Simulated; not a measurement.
Consider the ligand exchange at the Si–O bond: `O[SiH2]O` + `[NH2][ZnH]` → `O[SiH2][NH][ZnH]` + H₂O.

Gas-phase electronic energies from the program, PBE0-D4/def2-TZVP geometries. CBS: MP2 limit from def2 TZ/QZ plus the TZ coupled-cluster correction, frozen cores. This one scheme is used for every species. Functionals use def2-TZVPP. B3LYP here is the variant with VWN-RPA as its local correlation; programs differ in this. Scalar relativity is left out up to krypton. Each species was taken in one conformer, which may not be the lowest.

Q: Is it downhill or uphill in electronic energy at CCSD(T)/CBS, and by how much? (Best estimate.)

A: the program gave: Uphill: ΔE = +18.2 kJ/mol.

Q: What do these levels give: r2SCAN-D4, ωB97X-V, ωB97M-V, PBE, B3LYP, HF/def2-TZVPP, SCS-MP2/def2-TZVPP, CCSD/def2-TZVPP, CCSD(T)/def2-TZVPP, HF/def2-QZVPP, MP2/def2-QZVPP, HF/CBS(def2)? (Estimate.)

A: The calculation gave: r2SCAN-D4 22.4, ωB97X-V 23.4, ωB97M-V 22.2, PBE 28.8, B3LYP 34.1, HF/def2-TZVPP 28.1, SCS-MP2/def2-TZVPP 23.2, CCSD/def2-TZVPP 21.0, CCSD(T)/def2-TZVPP 19.5, HF/def2-QZVPP 28.3, MP2/def2-QZVPP 20.4, HF/CBS(def2) 28.3 kJ/mol.

Largest T1 diagnostic among the species: 0.016.

The D4 term adds −8.7 kJ/mol with B3LYP and −4.7 kJ/mol with PBE0; it sums over pairs of atoms, weighted by their polarisabilities, and B3LYP, whose exchange is more repulsive, gets the larger term. In def2-TZVPP, CCSD(T) changes the Hartree–Fock value by −8.6 kJ/mol (the triples alone add −1.4 kJ/mol) and MP2 by −7.0 kJ/mol.

Wall-clock times of runs on species here (3 to 9 atoms): PBE0-D4/def2-TZVPP single point (4 runs), 0.2 to 3.2 s each on 2 to 4 threads; wB97X-V/def2-TZVPP single point (4 runs), 0.5 to 8.5 s each on 2 to 4 threads; MP2/def2-QZVPP single point, 4.9 s on 4 threads; PBE0-D4/def2-TZVP vibrational analysis (3 runs), 0.8 to 27 s each on 2 to 4 threads. The processor was Arm Neoverse V1 (where recorded). Some hosts were shared, and the program was a development build.
